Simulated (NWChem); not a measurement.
C4H10As, doublet; SMILES CC(C)(C)[AsH]

```xyz
15

C      0.7166    -1.3076     1.2612
C     -0.0095    -0.8180     0.0001
C      0.7129    -1.3074    -1.2632
C     -1.4697    -1.2958     0.0022
As    -0.0462     1.2112     0.0002
H      0.7207    -2.4211     1.2887
H      0.2203    -0.9544     2.1883
H      1.7719    -0.9683     1.2870
H      0.2139    -0.9540    -2.1888
H      0.7170    -2.4209    -1.2909
H      1.7682    -0.9680    -1.2920
H     -2.0202    -0.9420    -0.8939
H     -2.0175    -0.9423     0.9000
H     -1.5096    -2.4073     0.0020
H      1.4980     1.3279    -0.0013
```
Atoms are numbered in this order, from 1.

Computed with NWChem. Pople sets run with spherical d functions. Spin-unrestricted. Structure relaxed at the PBE-D3(BJ)/def2-SVP, spin-unrestricted level. No frequency run checked for a minimum. No stability test was run on the SCF state. Vzz is the largest principal value of the second derivative of the potential at the nucleus (NWChem prints the opposite sign); η is the asymmetry. Non-relativistic.

For level B3LYP/6-31G*:

```yaml
Vzz As5 (a.u.): -1.501
```

Task: What are these values for level PBE0/def2-SVP?

Result: The vzz As5 (a.u.) is -1.638.
